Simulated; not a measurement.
Reactions of C$_{2}$H$_{5}$FOTe, SMILES `COC(F)[TeH]`.

Computed with an electronic-structure code on PBE0-D4/def2-TZVP structures; ΔE is electronic, products minus reactants. CCSD(T)/CBS is the MP2 limit (def2-TZVPP, def2-QZVPP) plus CCSD(T) − MP2 in def2-TZVPP, frozen cores. This one scheme is used for every species. Triplets are unrestricted, without spin–orbit coupling. Elements past krypton have def2 core potentials. For Te outer-core shells are correlated without core-valence functions, which leaves a few kJ/mol of doubt a bond. Scalar relativity is left out up to krypton. Each species was taken in one conformer, which may not be the lowest.

```tsv
reaction	CCSD(T)/CBS(def2) (kJ/mol)
`COC(F)[TeH]` + `O[Si]S` → `CS[Si]O` + `OC(F)[TeH]`	-48
`COC(F)[TeH]` → `[CH2]` (triplet) + `OC(F)[TeH]`	?
`COC(F)[TeH]` + `NC[SiH2]F` → `NC([TeH])[SiH2]F` + `COCF`	-38
`COC(F)[TeH]` + `[CH3][ZnH]` → `[CH3][Zn][TeH]` + `COCF`	-185
```

(1) Fill in the missing values. (An estimate is asked.)

Largest T1 diagnostic: 0.015, for `O[Si]S`.

Results:

(1) The calculation gave: `COC(F)[TeH]` → `[CH2]` (triplet) + `OC(F)[TeH]`: +386.6 kJ/mol.

Wall-clock times of runs on species here (3 to 11 atoms): PBE0-D4/def2-TZVPP single point (10 runs), 0.5 to 7.5 s each; PBE0-D4/def2-TZVP vibrational analysis (8 runs), 1.9 s to 2.5 min each. They ran on 2 to 4 threads of various AMD EPYC and Arm Neoverse processors (where recorded). Some hosts were shared, and the program was a development build.
